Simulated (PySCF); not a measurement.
**Two-component Hartree-Fock for Po (polonium, neutral)**

Start: [Xe] 4f14 5d10 6s2 6p4; 6p1/2 filled at m_j = -1/2, +1/2; 6p3/2 filled at m_j = +1/2, +3/2. Calculated with PySCF 2.14 in x2c-SVPall-2c with one added diffuse shell each of s, p type (8s12p7d2f, 93 functions): generalised Hartree-Fock with the X2C-1e Hamiltonian and a Gaussian nucleus; one run each with spin-orbit coupling (SO) switched off, then screened by Boettger's factors.

| spinor shell | electrons | ε, spin-free (eV) | ε, screened SO (eV) | weight of nominal j (screened SO) | rms radius, screened SO (bohr) |
| --- | --- | --- | --- | --- | --- |
| 1s1/2 | 2 | -93635.9 | -93590.0 | 1.000 | 0.0175 |
| 2s1/2 | 2 | -17061.1 | -17046.0 | 1.000 | 0.0706 |
| 2p1/2 | 2 | -14578.3 | -16361.7 | 1.000 | 0.0596 |
| 2p3/2 | 4 | -14578.3 | -13899.7 | 1.000 | 0.0682 |
| 3s1/2 | 2 | -4215.2 | -4209.6 | 1.000 | 0.180 |
| 3p1/2 | 2 | -3498.0 | -3900.8 | 1.000 | 0.172 |
| 3p3/2 | 4 | -3498.0 | -3340.1 | 1.000 | 0.189 |
| 3d3/2 | 4 | -2773.0 | -2840.1 | 1.000 | 0.166 |
| 3d5/2 | 6 | -2773.0 | -2722.8 | 1.000 | 0.170 |
| 4s1/2 | 2 | -1020.7 | -1018.5 | 1.000 | 0.393 |
| 4p1/2 | 2 | -781.92 | -882.26 | 1.000 | 0.396 |
| 4p3/2 | 4 | -781.92 | -741.46 | 1.000 | 0.431 |
| 4d3/2 | 4 | -505.25 | -519.51 | 1.000 | 0.440 |
| 4d5/2 | 6 | -505.25 | -493.18 | 1.000 | 0.447 |
| 4f5/2 | 6 | -200.50 | -202.39 | 1.000 | 0.465 |
| 4f7/2 | 8 | -200.50 | -196.50 | 1.000 | 0.467 |
| 5s1/2 | 2 | -196.90 | -195.93 | 1.000 | 0.867 |
| 5p1/2 | 2 | -126.38 | -145.83 | 1.000 | 0.922 |
| 5p3/2 | 4 | -126.38 | -117.92 | 1.000 | 1.01 |
| 5d3/2 | 4 | -42.636 | -44.097 | 0.999 | 1.24 |
| 6s1/2 | 2 | -22.027 | -21.742 | 0.999 | 2.26 |
| 6p1/2 | 2 | -9.274 | -10.874 | 0.928 | 2.78 |
| 6p3/2 | 2 | -9.274 | -8.252 | 0.944 | 3.16 |

(1) Where does 5d5/2 lie, and what is the 5d spin-orbit splitting (screened SO)?

| quantity | spin-free | screened SO |
| --- | --- | --- |
| E (hartree) | -22173.76013 | -22218.30109 |
| M_J | 2 | 2 |
| ⟨J²⟩ | 6.010 | 6.016 |
| ⟨L²⟩ | 2.004 | 2.984 |
| ⟨S²⟩ | 2.006 | 1.880 |

Each row is a mean over spinors that exchange with the open shell spreads, by up to 3.028 eV (6s1/2).

Breit and QED terms are absent; they matter most for the inner s and p1/2 levels.

Densities and radii are taken from the X2C orbitals without a picture-change correction, which distorts them close to the nucleus.

Without spin-orbit coupling the j labels of p, d and f shells carry no meaning; the spin-free column gives the mean over the occupied spinors of each nl shell.

Results:

(1) At -40.436 eV, 3.661 eV above 5d3/2.

Time and hardware: of two timed runs behind this, the shorter needed 3.5 s of wall time and the longer 7.7 s, on one thread of Intel Xeon Platinum 8488C. The hosts were shared with other jobs, which can slow a run. Work shared with other runs, such as the integrals, isn't counted.
